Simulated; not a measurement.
Kinetic energies: the exact non-interacting value of the Kohn-Sham orbitals and orbital-free approximations, as 100 (|E| - |E exact|)/|E exact|, negative where the magnitude is too small. Species: Al2+ [Ne] 3s1; Yb [Xe] 4f14 6s2; Fr [Rn] 7s1; O+ [He] 2s2 2p3. Calculated with a radial shooting solver on a logarithmic mesh with Libxc functionals: non-relativistic Kohn-Sham, exchange-only LDA, spin-polarised, spherical densities, point nucleus. Every spin shell is full or empty, so the densities are truly spherical. Functionals are evaluated on that one density, not self-consistently.

[
 {"functional": "exact (hartree)", "Al2+": "239.525", "Yb": "13380.9", "Fr": "22461.2", "O+": "73.5558"},
 {"functional": "Thomas-Fermi", "Al2+": "-7.74", "Yb": "-4.89", "Fr": "-4.48", "O+": "-8.95"},
 {"functional": "TF + vW/9", "Al2+": "-0.53", "Yb": "-0.78", "Fr": "-0.66", "O+": "-0.22"},
 {"functional": "TF + vW/5", "Al2+": "+5.24", "Yb": "+2.52", "Fr": "+2.40", "O+": "+6.76"},
 {"functional": "LC94", "Al2+": "+0.11", "Yb": "-0.06", "Fr": "+0.04", "O+": "+0.10"},
 {"functional": "APBEK", "Al2+": "+0.24", "Yb": "-0.03", "Fr": "+0.06", "O+": "+0.19"},
 {"functional": "revAPBEK", "Al2+": "+0.65", "Yb": "+0.12", "Fr": "+0.19", "O+": "+0.79"},
 {"functional": "Thakkar", "Al2+": "-0.02", "Yb": "-0.81", "Fr": "-0.79", "O+": "+0.15"},
 {"functional": "LKT", "Al2+": "+33.29", "Yb": "+16.67", "Fr": "+15.41", "O+": "+43.23"},
 {"functional": "PG1", "Al2+": "+27.16", "Yb": "+13.00", "Fr": "+12.00", "O+": "+36.45"},
 {"functional": "Ernzerhof", "Al2+": "+0.24", "Yb": "-0.55", "Fr": "-0.46", "O+": "+1.16"}
]

Cost: 4 timed runs behind this needed 0.13 to 0.43 s of wall time each, on one thread (processor not recorded).
